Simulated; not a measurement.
Charge is removed step by step from the 6p3/2 level of the neptunium ion Np3+, starting from [Hg] 5f4 6p(1/2: 2, 3/2: 4). All-electron calculation, Dirac Kohn-Sham, PBEsol, spin-unpolarised, spherical densities, finite nucleus; open shells fill j = l - 1/2 first; Fermi nuclear charge, rms radius 5.7436 fm. Program: a radial shooting solver on a logarithmic mesh with Libxc functionals.

| removed (e) | E - E(0) (eV) | eigenvalue (eV) | E minus straight line (eV) |
|---|---|---|---|
| 0 | 0.000 | -44.055 | 0.000 |
| 0.125 | 5.596 | -45.485 | -0.635 |
| 0.25 | 11.372 | -46.924 | -1.091 |
| 0.375 | 17.327 | -48.371 | -1.366 |
| 0.5 | 23.465 | -49.827 | -1.460 |
| 0.625 | 29.785 | -51.292 | -1.371 |
| 0.75 | 36.288 | -52.764 | -1.099 |
| 0.875 | 42.976 | -54.245 | -0.642 |
| 1 | 49.849 | -55.733 | 0.000 |

Removing the whole electron costs 49.849 eV by Delta-SCF, against 44.055 eV from minus the eigenvalue at the starting occupation. Slater's transition state (half an electron removed) gives 49.827 eV. Integrating minus the eigenvalue over the occupation (Janak's theorem) gives 49.849 eV. The mean slope of the eigenvalue, de/dn, is 11.7 eV per electron.

Cost: 9 timed runs behind this needed 0.25 s of wall time each, on one thread (processor not recorded).
